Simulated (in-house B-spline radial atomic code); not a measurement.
The outermost shell (largest non-relativistic mean radius) with and without relativity; Dirac values are averaged over j. Computed with a B-spline radial code for spherical atoms: non-relativistic Hartree-Fock and Dirac-Hartree-Fock, averages of the configuration (point nuclei without relativity, finite nuclei with it).

| ion | configuration | outermost shell | radius non-relativistic (bohr) | radius Dirac (bohr) | radius change (%) | level non-relativistic (eV) | level Dirac (eV) | spin-orbit splitting (eV) |
| --- | --- | --- | --- | --- | --- | --- | --- | --- |
| H | 1s1 | 1s | 1.5 | 1.5 | -0.001775 | -13.606 | -13.606 | - |
| Fe | [Ar] 3d6 4s2 | 4s | 3.2416 | 3.2046 | -1.1414 | -7.078 | -7.1761 | - |
| Ga | [Ar] 3d10 4s2 4p1 | ? | ? | ? | ? | ? | ? | ? |
| Ru | [Kr] 4d7 5s1 | 5s | 3.8772 | 3.6971 | -4.6439 | -5.698 | -6.0737 | - |
| Nd | [Xe] 4f4 6s2 | 6s | 4.9887 | 4.7678 | -4.427 | -4.518 | -4.7391 | - |
| Ac | [Rn] 6d1 7s2 | ? | ? | ? | ? | ? | ? | ? |
| No | [Rn] 5f14 7s2 | 7s | 4.8642 | 4.0298 | -17.153 | -4.639 | -5.6962 | - |

Problem. Fill in the row of Ga.

Solution. outermost shell: 4p; radius non-relativistic (bohr): 3.4243; radius Dirac (bohr): 3.4226; radius change (%): -0.04723; level non-relativistic (eV): -5.674; level Dirac (eV): -5.6364; spin-orbit splitting (eV): 0.098205.

Problem. Fill in the row of Ac.

Solution. outermost shell: 7s; radius non-relativistic (bohr): 5.2341; radius Dirac (bohr): 4.6016; radius change (%): -12.084; level non-relativistic (eV): -4.381; level Dirac (eV): -5.1857.

Problem. Which member changes most?

Solution. Nobelium (No): its 7s shell contracts by 17.2 %.

Run times: 14 timed runs behind this needed 0.01 to 3.4 s of wall time each (median 0.17 s), on one thread (processor not recorded).
